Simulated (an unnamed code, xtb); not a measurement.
Molecule: H₃O, net charge 0, doublet state. SMILES: O.[H]

Atoms: O1, H2, H3, H4. Bonds: O1-H2, O1-H3.

Optimised bond lengths (Å) and angles (degrees) at several levels: GFN-FF with xtb; GFN2-xTB with xtb; r2SCAN/def2-TZVP with the unnamed code; B3LYP-D3(BJ)/def2-TZVP with the unnamed code; PBE0/def2-TZVP with the unnamed code.

```
coordinate  GFN-FF  GFN2-xTB  r2SCAN/def2-TZVP  B3LYP-D3(BJ)/def2-TZVP  PBE0/def2-TZVP
----------  ------  --------  ----------------  ----------------------  --------------
O1-H2        0.971     0.985             0.965                   0.964           0.960
O1-H3        0.971     0.959             0.963                   0.963           0.960
H2-O1-H3     106.1     107.8             104.4                   105.2           105.0
```
